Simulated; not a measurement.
Results of a calculation; reference values are marked as such.
Xe II, configuration [Kr] 4d10 5p5 4f2 (not the ground configuration). Code: a radial shooting solver on a logarithmic mesh with Libxc functionals. Model: scalar-relativistic Kohn-Sham, r2SCAN, spin-polarised, spherical densities, finite nucleus; open shells are filled with parallel spins first (spin-orbit coupling, left out, can overturn this in heavy ions); meta-GGA in the generalised Kohn-Sham scheme; Fermi nuclear charge, rms radius 4.7859 fm.

Normalised radial functions P(r) = r R(r), r in bohr:

r,4d up,5p down
0.00521,0.0003,0.0085
0.008352,0.0013,0.0190
0.01328,0.0045,0.0399
0.0213,0.0157,0.0785
0.03414,0.0505,0.1339
0.0543,0.1421,0.1747
0.08705,0.3366,0.1187
0.1396,0.5864,-0.0954
0.222,0.5822,-0.2581
0.3559,-0.0705,0.0130
0.5705,-0.9896,0.3963
0.9074,-1.0929,0.0200
1.455,-0.4848,-0.6914
2.332,-0.0853,-0.6934
3.709,-0.0041,-0.2328
5.946,0.0000,-0.0207
9.533,0.0000,-0.0003
15.16,0.0000,0.0000

4d up: eigenvalue -80.064 eV, 1 radial node at r = 0.343 bohr, <r> = 0.874 bohr, 90 % of the charge inside 1.32 bohr. 5p down: eigenvalue -22.811 eV, 3 radial nodes at r = 0.117, 0.351, 0.919 bohr, <r> = 2.08 bohr, 90 % of the charge inside 3.03 bohr.

The run behind this took 0.32 s of wall time on one thread (processor not recorded).
